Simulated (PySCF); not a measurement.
Intended: OSi, charge -1, doublet, geometry from GFN2-xTB (a state made from the parent by changing its charge; the spin is typed, not shown lowest) (in this run its highest filled SCF level lies above zero, so its values depend strongly on the basis, on diffuse functions most of all), M062X/6-311G** run with PySCF.

The PySCF input:
```python
from pyscf import gto, scf, dft

mol = gto.Mole()
mol.atom = '''
    Si   -0.00000000   -0.00000000   -0.57598092
    O     0.00000000    0.00000000    1.00796661
'''
mol.basis = '6-311g**'
mol.charge = -1
mol.spin = 1
mol.verbose = 4
mol.build()

mf = dft.UKS(mol)
mf.xc = 'm062x'
mf.max_cycle = 3
mf.kernel()
mf.analyze()
```

It wrote (shortened):

```
spin_pop of  0 Si 4py       0.00992
spin_pop of  0 Si 4pz       0.00048
spin_pop of  0 Si 5px       0.00218
spin_pop of  0 Si 5py       0.00049
spin_pop of  0 Si 5pz      -0.00005
spin_pop of  0 Si 6px       0.00001
spin_pop of  0 Si 6py       0.00000
spin_pop of  0 Si 6pz      -0.00000
spin_pop of  0 Si 3dxy     -0.00015
spin_pop of  0 Si 3dyz      0.00083
spin_pop of  0 Si 3dz^2     0.00028
spin_pop of  0 Si 3dxz      0.00264
spin_pop of  0 Si 3dx2-y2   -0.00006
spin_pop of  1 O 1s       -0.00000
spin_pop of  1 O 2s        0.00308
spin_pop of  1 O 3s        0.00007
spin_pop of  1 O 4s        0.00000
spin_pop of  1 O 2px       0.13989
spin_pop of  1 O 2py       0.04280
spin_pop of  1 O 2pz      -0.00333
spin_pop of  1 O 3px       0.00291
spin_pop of  1 O 3py       0.00067
spin_pop of  1 O 3pz      -0.00018
spin_pop of  1 O 4px       0.00047
spin_pop of  1 O 4py       0.00013
spin_pop of  1 O 4pz       0.00000
spin_pop of  1 O 3dxy     -0.00000
spin_pop of  1 O 3dyz      0.00004
spin_pop of  1 O 3dz^2     0.00002
spin_pop of  1 O 3dxz      0.00006
spin_pop of  1 O 3dx2-y2   -0.00000
 ** Mulliken Spin Density (per atom)  **
spin density of  0 Si =      0.81338
spin density of  1 O =      0.18662
 ** Mulliken pop alpha/beta on meta-lowdin orthogonal AOs **
 ** Mulliken pop       alpha | beta **
In total            12.00000 | 11.00000
 ** Mulliken atomic charges   ( Nelec_alpha | Nelec_beta ) **
charge of  0Si =     -0.08062  (     7.44700      6.63362 )
charge of  1O =     -0.91938  (     4.55300      4.36638 )

WARN: System has nonzero charge -1; the dipole moment is origin-dependent.
Location of origin: [0. 0. 0.]

Dipole moment(X, Y, Z, Debye): -0.00000, -0.00000, -1.95957
```

Find the mistake and give the fix.

max_cycle is too small for the SCF. The run doesn't converge: `SCF not converged.`. Mend: leave the default of 50.
```diff
 mf.xc = 'm062x'
-mf.max_cycle = 3
 mf.kernel()
```
The mended run converges to -364.67775 Eh.
